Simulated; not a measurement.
Two isomers of C2H6GaNSi: A = `N=C=[CH][GaH][SiH3]`, B = `C#[C][Ga]([NH2])[SiH3]`.

Gas-phase electronic energies from the program, PBE0-D4/def2-TZVP geometries. CBS: MP2 limit from def2 TZ/QZ plus the TZ coupled-cluster correction, frozen cores. Functionals use def2-TZVPP. B3LYP here is the variant with VWN-RPA as its local correlation; programs differ in this. For Ga outer-core shells are correlated without core-valence functions, which leaves a few kJ/mol of doubt a bond. Scalar relativity is left out up to krypton. One conformer a species, not always the lowest.

(1) Which is lower in electronic energy at CCSD(T)/CBS, and by how much? (An estimate is asked.)

(2) Give E(B) − E(A) in kJ/mol with PBE0-D4, B3LYP-D4, MP2/def2-TZVPP, LDA (SPW92), ωB97M-V, B3LYP, HF/def2-TZVPP. (Best estimate.)

(3) Does the order hold for the free energy at 298.15 K (harmonic terms from PBE0-D4)? (Estimate.)

Largest T1 diagnostic: 0.015.

## Answers

(1) The calculation gave: B, by 65.1 kJ/mol.

(2) The calculation gave: PBE0-D4 -21.4, B3LYP-D4 -29.0, MP2/def2-TZVPP -67.0, LDA (SPW92) -4.7, ωB97M-V -42.9, B3LYP -31.3, HF/def2-TZVPP -57.1. None reverses the order clearly.

(3) The program gave: Yes: G(B) − G(A) = -57.3 kJ/mol, for one conformer each. Modes under 60 cm⁻¹, often nearly free rotors, make the harmonic entropy too high.

From BLYP to BHLYP (50 % exact exchange), in def2-TZVPP and without D4, E(B) − E(A) moves by −19.1 kJ/mol. Leaving LDA and LC-ωPBE aside and taking each functional with its dispersion term where it has one, the values, not all of them listed here, spread over 38.9 kJ/mol, from B2PLYP to revPBE-D4. LDA lies +7.2 kJ/mol from PBE without D4.

Wall-clock times of runs on species here (11 atoms): revPBE-D4/def2-TZVPP single point (2 runs), 0.9 to 3.4 s each on 2 to 4 threads; PBE0-D4/def2-TZVPP single point (2 runs), 1.4 to 6 s each on 2 to 4 threads; wB97M-V/def2-TZVPP single point (2 runs), 4.5 to 19 s each on 2 to 4 threads; PBE0-D4/def2-TZVP vibrational analysis (2 runs), 51 to 75 s each on 2 to 4 threads, plus one NVIDIA H100 GPU for one of the runs. They ran on AMD EPYC 7R13 or AMD EPYC 9R45. The hosts and some GPUs were shared, so the times are rough. The program was a development build.
